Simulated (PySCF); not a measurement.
CHCl2 (SMILES Cl[CH]Cl), doublet, at a GFN2-xTB geometry; MP2/3-21G (PySCF).

A correct input:

Input for PySCF:
```python
from pyscf import gto, scf, mp

mol = gto.Mole()
mol.atom = '''
    C     0.14277263   -0.00896264    0.68359394
    Cl   -0.04722300    1.45620990   -0.14607964
    Cl   -0.05344861   -1.45182812   -0.18290682
    H     0.85478161   -0.02071447    1.49120632
'''
mol.basis = '3-21g'
mol.spin = 1
mol.verbose = 4
mol.build()

mf = scf.UHF(mol)
mf.kernel()

pt = mp.MP2(mf)
pt.kernel()
print('E(MP2) = %.10f' % pt.e_tot)
mf.analyze()
```

It converges to -952.91927 Eh.

Edit:
```diff
 mol.basis = '3-21g'
-mol.spin = 1
+mol.spin = 2
 mol.build()
```

Task: What does the program do after this edit?

Result: spin was given the multiplicity 2S+1, but PySCF reads 2S. The program stops before any SCF cycle: `RuntimeError: Electron number 41 and spin 2 are not consistent`.

Edit:
```diff
 mf = scf.UHF(mol)
-mf.kernel()
```

Task: Predict the outcome of the edited job.

Result: The SCF wasn't run ahead of the correlated step. The program accepts it and gives the same energy as the correct input, -952.91927 Eh, so here the slip does no harm.

Edit:
```diff
-    H     0.85478161   -0.02071447    1.49120632
+Hh     0.85478161   -0.02071447    1.49120632
 '''
```

Task: Predict the outcome of the edited job.

Result: The element symbol of atom 4 was typed as Hh. The program stops before any SCF cycle: `RuntimeError: Unsupported atom symbol HH`.

Edit:
```diff
-    H     0.85478161   -0.02071447    1.49120632
+H     0.85478161   -0.02071447
 '''
```

Task: Predict the outcome of the edited job.

Result: The z coordinate of atom 4 was lost. The program stops before any SCF cycle: `ValueError: Coordinates error in H     0.85478161   -0.02071447`.
